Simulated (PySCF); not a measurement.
Level of theory: core-valence-separated Tamm–Dancoff BHandHLYP/aug-pcX-1 (pcseg-1 on H, def2-SVPD on Si, def2-SVPD on Cl) in PySCF, non-relativistic, gas phase, PBE0-D3(BJ)/def2-SVP geometry. Absolute energies from this functional tend to lie a few eV below measured edges; no shift was applied.

Main lines of an unknown, eV (oscillator strength): C K: 284.4 (0.062), 285.0 (0.011), 285.3 (0.011), 285.4 (0.014), 285.6 (0.031). Listed: the first five lines at most of each edge with a tenth or more of its strongest line's intensity; roots within 0.03 eV on the same or equivalent atoms are summed. Only the lowest roots were sought, and the top ones are left out.

Task: Which candidate gives them?
A. `C=CC[SiH2][SiH2]CCl`
B. `C[Si@H]1C[Si@@H](CCl)C1`

Result: B. 

- `C[Si@H]1C[Si@@H](CCl)C1`: C K: 284.4 (0.062), 285.0 (0.011), 285.3 (0.011), 285.4 (0.014), 285.6 (0.031). First C line listed at 284.4 eV, hole on the sp3 C–Cl carbon.
- `C=CC[SiH2][SiH2]CCl`: C K: 282.6 (0.054), 282.8 (0.066), 284.4 (0.062), 285.3 (0.007), 285.6 (0.009). First C line listed at 282.6 eV, hole on the terminal =CH2 carbon (1s→π*).

One conformer each; other structures than these candidates weren't tested.

Conformer computed: `[CH3:1][Si@H:2]1[CH2:3][Si@@H:4]([CH2:5][Cl:6])[CH2:7]1`: C3–Si4–C5–Cl6 -64°.

Of two timed runs behind this (inputs of 18 atoms), the shorter took 30 s of wall time and the longer 54 s, on one thread (processor not recorded).
